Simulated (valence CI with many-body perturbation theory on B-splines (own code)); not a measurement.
**Sensitivity of CI+MBPT for O³⁺**

Computed by valence CI with perturbative core correlation (CI+MBPT): three valence electrons over a frozen Dirac-Fock core [He], a basis of 6 s, 6 p, 5 d, 3 f, 1 g functions for each j, with the one-electron correlation potential Σ1, the two-electron term Σ2, the three-electron term Σ3, Breit, model QED; selected CI, second order for the rest, scaled by the run's own slope (own B-spline code, finite nucleus).

Set against measurement, 22 paired levels are off by 212 cm⁻¹ on average, the worst by 445. These come from a selection out of Moore, Selected Tables of Atomic Spectra, NSRDS-NBS 3, section 10. Levels without a partner in it may be off by more.

The reference run has the lowest level 2s2 2p 2P°_1/2 and an ionisation energy of 77.3848 eV. Its largest variational space holds 5057 state functions.

Changed runs:
A. three-electron term on → off
B. correlating orbitals by l 3 3 3 2 1 → 4 4 0 0 0
C. scale of Σ2 1 → 0.5; core polarisation of operators on → off
D. factor on the speed of light 1 → 1.1 (bad on purpose)

Excitation energies of the reference run in cm⁻¹, and shifts in cm⁻¹:

```
                 Level  Reference        A        B        C        D
        2s2 2p 2P°_3/2        385     +0.2     +0.1     +0.3      -67
         2s 2p2 4P_1/2      71227      -39    -3141     +2.7     -101
         2s 2p2 4P_3/2      71358      -38    -3141     +2.8     -124
         2s 2p2 4P_5/2      71542      -38    -3141     +2.9     -155
         2s 2p2 2D_5/2     127131      +79    +3502     +128     -137
         2s 2p2 2D_3/2     127144      +79    +3502     +128     -139
         2s 2p2 2S_1/2     164811     +170    +1903      +54     -143
         2s 2p2 2P_1/2     180823     +135    +5831     +646     -124
         2s 2p2 2P_3/2     181065     +135    +5831     +647     -166
           2p3 4S°_3/2     231442      +90    -1692     +619     -244
           2p3 2D°_5/2     255329      +86    +5124     +426     -237
           2p3 2D°_3/2     255359      +86    +5125     +426     -242
Ionisation energy (eV)    77.3848  +0.0111  -0.6391  +0.0194  -0.0050
```

Run times: 5 timed runs behind this needed 4.9 to 7.4 s of wall time each (median 6.7 s), on one thread of Arm Neoverse V1. The hosts were shared with other jobs.
